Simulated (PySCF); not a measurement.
Input for PySCF:
```python
from pyscf import gto, scf, dft

mol = gto.Mole()
mol.atom = '''
    C    -2.509527   -0.112710    0.133814
    C    -1.182413   -0.055656   -0.612560
    C     0.000062    0.001321    0.349161
    C     1.334924    0.058770   -0.385253
    O     2.370656    0.109114    0.573171
    H    -2.551461   -0.994627    0.768849
    H    -3.340932   -0.152860   -0.566055
    H    -2.630918    0.766607    0.762201
    H    -1.166251    0.825204   -1.258767
    H    -1.086781   -0.936324   -1.252118
    H    -0.078887    0.881797    0.988774
    H     0.000498   -0.877845    0.995415
    H     1.365873    0.949229   -1.031033
    H     1.446147   -0.830124   -1.024318
    H     3.219183    0.145687    0.120714
'''
mol.basis = 'def2-sv(p)'
mol.charge = 0
mol.spin = 2
mol.verbose = 4
mol.build()

mf = dft.ROKS(mol)
mf.xc = 'camb3lyp'
mf.kernel()
mf.analyze()
```

### Question
Estimate the dipole moment that PySCF with CAMB3LYP/def2-SV(P) returns for this input.

### Answer
3.98 D

### Question
Give the total energy at the level CAMB3LYP/def2-SV(P).

### Answer
-233.0668 Eh

### Question
Predict the number of basis functions from CAMB3LYP/def2-SV(P).

### Answer
90

### Question
Predict the nuclear repulsion energy from CAMB3LYP/def2-SV(P).

### Answer
185.5850 Eh

The input sets a triplet, which is an excited state of 1-butanol: its ground state is a closed-shell singlet. The basis has no diffuse functions, which excited states of saturated alcohols need, so the dipole moment and energy hold for this basis only. The state on which the SCF converged isn't shown to be the lowest triplet.

### Question
Roughly what does it cost on one core?

### Answer
about 40 core-seconds (a rough figure).
